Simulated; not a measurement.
Species: C₄, charge 0, multiplicity 3. 
Geometry from a B3LYP-D3(BJ)/def2-TZVP optimisation:
SMILES: [C][C][C][C]
```xyz
4

C      0.0000     0.0000    -1.9483
C      0.0000     0.0000    -0.6434
C      0.0000     0.0000     0.6434
C      0.0000     0.0000     1.9483
```
Charge 0, spin multiplicity 3.

Basis-set convergence of Hartree-Fock and CCSD correlation energies (hartree) with the program. Frozen core in correlated methods unless marked; unrestricted references for open shells; no spin-orbit coupling. Non-relativistic.

The UHF reference is spin-contaminated (<S^2> 0.23 over the pure value in the largest basis).  The program attaches cautions to coupled-cluster runs of this state: large difference.

| basis | functions | E(HF) | E(corr, CCSD) |
|---|---|---|---|
| cc-pVDZ | - | -151.19822 | -0.44097 |
| cc-pVTZ | 120 | [?] | [?] |

Q: What belongs in the gaps?

A: 
- cc-pVTZ, E(HF): -151.23269
- cc-pVTZ, E(corr, CCSD): -0.52326
